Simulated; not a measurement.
The numbers below are computed, except where a source is named.
Neutral indium, configuration [Kr] 4d10 5s2 5p1. Level of theory: Dirac Kohn-Sham, LDA (Slater exchange, Perdew-Wang correlation), spin-unpolarised, spherical densities, point nucleus; open shells fill j = l - 1/2 first (a radial shooting solver on a logarithmic mesh with Libxc functionals).

Normalised radial functions P(r) = r R(r) (large component), r in bohr:

r           4s1/2    4p1/2    6s1/2
0.006268   0.2184   0.0302   0.0171
0.007415   0.2393   0.0391   0.0188
0.008702   0.2576   0.0500   0.0202
0.01029    0.2736   0.0645   0.0215
0.01208    0.2840   0.0820   0.0223
0.01429    0.2870   0.1050   0.0225
0.01677    0.2796   0.1318   0.0219
0.01984    0.2578   0.1659   0.0202
0.02347    0.2182   0.2061   0.0171
0.02754    0.1613   0.2496   0.0126
0.03257    0.0801   0.2993   0.0062
0.03823   -0.0167   0.3474  -0.0014
0.04522   -0.1338   0.3937  -0.0106
0.05307   -0.2509   0.4266  -0.0197
0.06277   -0.3642   0.4396  -0.0286
0.07367   -0.4431   0.4206  -0.0347
0.08714   -0.4716   0.3563  -0.0368
0.1031    -0.4216   0.2383  -0.0327
0.121     -0.2885   0.0757  -0.0220
0.1431    -0.0642  -0.1359  -0.0042
0.1679     0.2014  -0.3502   0.0168
0.1986     0.4774  -0.5459   0.0382
0.2331     0.6663  -0.6553   0.0522
0.2758     0.7118  -0.6409   0.0540
0.3236     0.5652  -0.4780   0.0401
0.3828     0.2163  -0.1585   0.0101
0.4528    -0.2629   0.2605  -0.0289
0.5314    -0.7299   0.6699  -0.0633
0.6286    -1.1045   1.0133  -0.0835
0.7377    -1.2664   1.1871  -0.0787
0.8727    -1.2137   1.1829  -0.0462
1.024     -1.0035   1.0301   0.0048
1.211     -0.7100   0.7826   0.0663
1.422     -0.4447   0.5340   0.1186
1.682     -0.2339   0.3140   0.1535
1.989     -0.1040   0.1601   0.1589
2.334     -0.0404   0.0729   0.1330
2.762     -0.0122   0.0269   0.0749
3.241     -0.0031   0.0086  -0.0038
3.834     -0.0006   0.0021  -0.1004
4.499     -0.0001   0.0004  -0.1929
5.322     0.0000   0.0001  -0.2764
6.245     0.0000   0.0000  -0.3310
7.387     0.0000   0.0000  -0.3543
8.739     0.0000   0.0000  -0.3420
10.26     0.0000   0.0000  -0.3032
12.13     0.0000   0.0000  -0.2452
14.24     0.0000   0.0000  -0.1851
16.84     0.0000   0.0000  -0.1270
19.76      0.0000   0.0000  -0.0819
23.38      0.0000   0.0000  -0.0471
27.43      0.0000   0.0000  -0.0253
32.45      0.0000   0.0000  -0.0117

4s1/2: eigenvalue -119.21 eV, 3 radial nodes at r = 0.0373, 0.149, 0.414 bohr, <r> = 0.848 bohr, 90 % of the charge inside 1.23 bohr. 4p1/2: eigenvalue -82.488 eV, 2 radial nodes at r = 0.129, 0.409 bohr, <r> = 0.901 bohr, 90 % of the charge inside 1.33 bohr. 6s1/2 (empty): eigenvalue -0.323 eV, 5 radial nodes at r = 0.0372, 0.148, 0.401, 1.01, 3.22 bohr, <r> = 9.54 bohr, 90 % of the charge inside 14.7 bohr.

Time and hardware: the run behind this needed 0.22 s on one thread (processor not recorded).
